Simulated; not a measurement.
Results of a calculation; reference values are marked as such.
Question: Successive ionisation energies (eV) of one element, from differences of total energies of ions in their ground configurations, starting at charge 66: 7697.6, 7862.2, 8077.8, 8248.2, 8419.3, 8591.0, 8762.9, 9235.0, 9379.7, 9521.2, 9713.2, 9860.3, 10004.3, 10303.8, 10456.4, 24233, 24619, 24994, 25515, 25909, 26292, 26829. Code: a radial shooting solver on a logarithmic mesh with Libxc functionals. Model: non-relativistic Kohn-Sham, TPSS, spin-polarised, spherical densities, point nucleus; open shells are filled with parallel spins first (spin-orbit coupling, left out, can overturn this in heavy ions); meta-GGA in the generalised Kohn-Sham scheme; relativity is left out, which matters for an element this heavy. Which element is it?

Answer: Protactinium (Z = 91). The first species listed is Pa66+ in [Ar] 3d7, the last Pa87+ in [He] 2s2.

Run times: 23 timed runs behind this took 0.06 to 0.14 s of wall time each (median 0.11 s), on one thread (processor not recorded).
